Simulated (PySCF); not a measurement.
# Calculated properties of `CCO/C(=C\[SiH2]F)[SiH2][SiH3]`

C₄H₁₃FOSi₃.
Atom-mapped SMILES: `[CH3:1][CH2:2][O:3]/[C:4](=[CH:5]\[SiH2:6][F:7])[SiH2:8][SiH3:9]` (hydrogens: H10, H11, H12 on C1; H13, H14 on C2; H15 on C5; H16, H17 on Si6; H18, H19 on Si8; H20, H21, H22 on Si9)

Some functional groups and rings: C=C double bond, ether, Si–H bond and C–Si bond.

From GFN2-xTB geometry:

| Item | Value |
| --- | --- |
| Point group of the GFN2-xTB geometry | C1 |
| Rotational constants A, B, C of the GFN2-xTB geometry | 1.104, 0.508, 0.389 GHz |

**PBE0/pcSseg-1 ground state and GIAO shieldings, non-relativistic (PySCF)**

| Quantity | Value |
| --- | --- |
| Dipole moment | 3.93 D |
| HOMO energy | -6.97 eV |
| LUMO energy | -0.83 eV |
| HOMO–LUMO gap | 6.14 eV |
| Lowest Hirshfeld atomic charge | -0.22 e on F7 |
| Highest Hirshfeld atomic charge | +0.41 e on Si6 |
| 13C chemical shifts (computed TMS as zero) by class | 179.8 (C4), 122.7 (C5), 70.2 (C2), 17.8 (C1) ppm |
| 1H chemical shifts (computed TMS as zero) by class | 5.53 (H16/H17), 5.46 (H15), 4.35 (H18/H19), 4.03 (H13/H14), 3.58 (H20/H21/H22), 1.36 (H10/H11/H12) ppm |
| Isotropic shieldings of nuclei other than C and H, by class | 174 (O3), 403 (F7), 357 (Si6), 433 (Si8), 463 (Si9) ppm |
| Mayer bond orders between heavy atoms | C1–C2 1.08, C2–O3 0.88, O3–C4 0.98, C4–C5 1.79, C5–Si6 0.90, Si6–F7 0.89, C4–Si8 0.82, Si8–Si9 0.90 |

Monoisotopic mass (most abundant isotopes): 180.0258 u.

A dipole of 3.93 D is allowed in C1, and pure rotational transitions are dipole-allowed. The dipole equals about 13.1 × 10⁻³⁰ C·m (1 D = 3.33564 × 10⁻³⁰ C·m). With B = h/(8π²I), that is 505.379 GHz u Å² over I, the principal moments of inertia are 457.8, 995.4 and 1299.4 u Å² (most abundant isotopes); the inertial defect Ic − Ia − Ib is -153.8 u Å² (zero for a rigid planar frame, negative otherwise). The rotational constants make it an asymmetric top with κ = (2B − A − C)/(A − C) = -0.67, nearer the prolate limit (−1).

Geometry: GFN2-xTB, one conformer, isolated molecule. GFN2-xTB frequencies show an imaginary mode (39i cm⁻¹), so this geometry is no minimum at that level. NMR classes are plain means over equivalent atoms (diastereotopic ones count apart unless rotation or inversion swaps them), as if these changed places fast; in this geometry the members of some classes differ.

The values belong to the conformer `[CH3:1][CH2:2][O:3]/[C:4](=[CH:5]\[SiH2:6][F:7])[SiH2:8][SiH3:9]`: C1–C2–O3–C4 176°, C2–O3–C4–C5 166°, C4–C5–Si6–F7 -176°, O3–C4–Si8–Si9 -70°.

The PBE0/pcSseg-1 NMR shielding run behind this (22 atoms in its input) took 53 s (wall time) on one thread of Arm Neoverse V1, with a peak memory of 1.1 GiB. The host was shared, so the time is rough.
